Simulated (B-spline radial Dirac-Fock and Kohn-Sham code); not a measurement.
**Elastic scattering of 255 eV positrons by the free oganesson atom**

Model: relativistic (Dirac) partial waves in the static field of the Dirac-Fock atom, without polarisation or absorption potentials. Program: a B-spline atomic structure program. Below a few hundred eV the neglected polarisation potential matters, most of all at small angles.

```
θ (°)  dσ/dΩ (Å²/sr)
    0           35.6
    1           35.2
    2           34.1
    3           32.3
    5           27.4
    7           21.6
   10           13.6
   15           5.51
   20           2.37
   25           1.28
   30          0.828
   40          0.426
   50          0.252
   60          0.165
   70          0.116
   80         0.0869
   90         0.0680
  100         0.0553
  110         0.0465
  120         0.0402
  130         0.0357
  140         0.0325
  150         0.0302
  160         0.0287
  170         0.0279
  180         0.0276
```

Question: What integrated cross sections go with this distribution?

Answer: The total elastic cross section is 5.79 Å², the first transport cross section 0.952 Å² and the second, weighted with (3/2) sin²θ, 1.64 Å². The mean deflection is ⟨1 − cos θ⟩ = 0.164, and 4.6 % of the collisions scatter beyond 90°.

Values without a named source are computed, but for edge energies of neutral atoms, which are taken from tables.
